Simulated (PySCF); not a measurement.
**Ionisation energy of Rn⁷⁸⁺ by level of theory**

Rn⁷⁸⁺ [He] 2s2 2p4 [2p1/2^2 2p3/2^2, M_J = 2] → Rn⁷⁹⁺ [He] 2s2 2p3 [2p1/2^2 2p3/2^1, M_J = 3/2], as a difference of total energies. Computed with PySCF 2.14 in an uncontracted even-tempered set (16 s from 71 bohr⁻², ratio 2.4; 13 p from 92 bohr⁻², ratio 2.4; 5 d from 310 bohr⁻², ratio 2.6; 4 f from 460 bohr⁻², ratio 2.6), with the two-component X2C-1e Hamiltonian. Correlated levels: nothing frozen; the 22 highest virtual spinors dropped. "Screened" scales the spin-orbit matrix elements by Boettger's factors to mimic the two-electron term; Breit and QED terms are absent.

```
                    method  ionisation energy (eV)
           GHF (spin-free)                 23353.5
          GMP2 (spin-free)                 23355.4
 GHF (screened spin-orbit)                 22618.5
GMP2 (screened spin-orbit)                 22619.1
```

For this ion Breit and QED terms and the two-electron picture change, all absent here, outweigh the correlation shift from GHF to GMP2.

The spin-free rows relax to the high-spin LS determinant and lack the spin-orbit shift.

The labels give the starting determinants; with spin-orbit coupling the two ends relaxed to ⟨J²⟩ = 6.00, ⟨L²⟩ = 3.34, ⟨S²⟩ = 1.38 and ⟨J²⟩ = 3.75, ⟨L²⟩ = 2.65, ⟨S²⟩ = 1.45.

For comparison: 22600 ± 120 eV (theoretical estimate listed by NIST; NIST Atomic Spectra Database, ionization energies).
